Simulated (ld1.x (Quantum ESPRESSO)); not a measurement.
Building the PAW potential for Kr (LDA (PZ), fully relativistic).

```json
{
 "Element": "krypton (Kr)",
 "Generator": "ld1.x (Quantum ESPRESSO) 7.5",
 "Type": "PAW",
 "Functional": "LDA (PZ)",
 "Relativity": "fully relativistic",
 "Frozen core": "[Ne] 3s2",
 "Valence charge": "24",
 "Reference configuration": "3p6 3d10 4s2 4p6",
 "Partial waves": "4s (bound): rcut 0.95, rcutus 1.15 bohr; 4s channel at 1.3 Ry: rcut 0.95, rcutus 1.15 bohr; 3p (bound): rcut 0.80, rcutus 0.95 bohr; 4p (bound): rcut 0.80, rcutus 0.95 bohr; 3d (bound): rcut 0.95, rcutus 1.10 bohr; 3d channel at -4.45 Ry: rcut 0.95, rcutus 1.10 bohr",
 "Local potential": "all-electron potential smoothed inside 1.00 bohr (lloc = -1)",
 "Core correction": "Bessel-smoothed model core, default radius (core density twice the valence density)",
 "Augmentation charge": "BESSEL, radius 0.75 bohr"
}
```

Open shells are filled in proportion to 2j + 1 (rel_dist='average').

All-electron outer shells of the reference configuration (LDA (PZ), scalar-relativistic, ld1.x):

```json
{"shell": "2p", "level (eV)": "-1647.77", "outermost node (bohr)": "–", "outermost maximum (bohr)": "0.12"}
{"shell": "3s", "level (eV)": "-263.07", "outermost node (bohr)": "0.22", "outermost maximum (bohr)": "0.47"}
{"shell": "3p", "level (eV)": "-194.91", "outermost node (bohr)": "0.20", "outermost maximum (bohr)": "0.46"}
{"shell": "3d", "level (eV)": "-81.71", "outermost node (bohr)": "–", "outermost maximum (bohr)": "0.41"}
{"shell": "4s", "level (eV)": "-23.22", "outermost node (bohr)": "0.64", "outermost maximum (bohr)": "1.34"}
{"shell": "4p", "level (eV)": "-9.39", "outermost node (bohr)": "0.67", "outermost maximum (bohr)": "1.55"}
```

Task: Does the generator finish with these settings?

Result: No. ld1.x (Quantum ESPRESSO) 7.5 stopped with "compute_chi: chi too large beyond r_c": the function χ = (ε − T − V_loc)φ does not vanish beyond the cutoff radius.

Run time: the calculation behind this lasted 0.12 s of wall time on one thread (processor not recorded).
